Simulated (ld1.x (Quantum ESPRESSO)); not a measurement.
**At (Z = 85), TM semilocal: configuration errors across variants**

At, norm-conserving Troullier–Martins (semilocal form), made with ld1.x (Quantum ESPRESSO) 7.5 (LDA (PZ), scalar-relativistic). Core [Xe] 4f14, reference 5d10 6s2 6p5. Waves: 6p (bound): rc 2.20 bohr; 5d (bound): rc 1.55 bohr; 6s (bound): rc 1.50 bohr. Local part: the s channel. Core correction: Bessel-smoothed model core inside 0.85 bohr.

All-electron excitation energies from the reference (eV): (1) 5d10 6s2 6p4 10.692; (2) 5d10 6s2 6p3 29.654; (3) 5d10 6s2 6p2 57.609; (4) 5d10 6s2 6p1 95.131; (5) 5d10 6s2 6p4.5 4.365; (6) 5d9 6s2 6p6 34.700; (7) 5d9 6s2 6p5 46.505; (8) 5d10 6s2 6p5 spin -0.110; (9) 5d10 6s2 6p4 spin 10.181.

Spin tests fill each open shell by Hund’s rule, majority spin first.

In the semilocal form every listed channel keeps its own potential, so the choice of the local channel does not act on these tests. It acts once the file is put into the separable form.

A semilocal file is local in each channel, so a ghost entry of none says nothing of the separable form that plane-wave codes build from it.

Tests that are not counted but printed errors over 1 eV. “wave 6s (bound): rc 1.50 bohr becomes 6s (bound): rc 1.24 bohr”: 5d9 6s2 6p6 (solver errors, printed error -1771 eV).

3 further variants failed, have other tests or too few solved ones, and are left out.

A true bound ghost makes a file unfit for plane-wave use even where its test errors are small: the radial tests pick states by their node count and pass the ghost by. Where a test does run into it, the solver fails or the error is huge.

Errors AE − PS in meV (a dash: test not solved or not reliable):

| change | (1) | (2) | (3) | (4) | (5) | (6) | (7) | (8) | (9) | bound ghosts |
| --- | --- | --- | --- | --- | --- | --- | --- | --- | --- | --- |
| base | -3.4 | -5.1 | -4.7 | -4.0 | -1.7 | -195 | -134 | +1.6 | +3.9 | none |
| core correction Bessel-smoothed model core inside 1.74 bohr | -3.4 | -4.9 | -4.1 | -2.6 | -1.7 | -173 | -113 | +1.7 | +4.3 | none |
| wave 6s (bound): rc 1.50 bohr becomes 6s (bound): rc 1.24 bohr | -3.7 | -6.3 | -7.1 | -6.0 | -1.7 | – | +109 | +2.5 | +8.7 | s (extra level of the local part) |

Give the same row for: local potential the d channel.

-3.4, -5.1, -4.7, -4.1, -1.7, -195, -134, +1.6, +3.9; bound ghosts: none.

Timing: 4 timed runs behind this needed 2.2 to 2.6 s of wall time each, on one thread (processor not recorded).
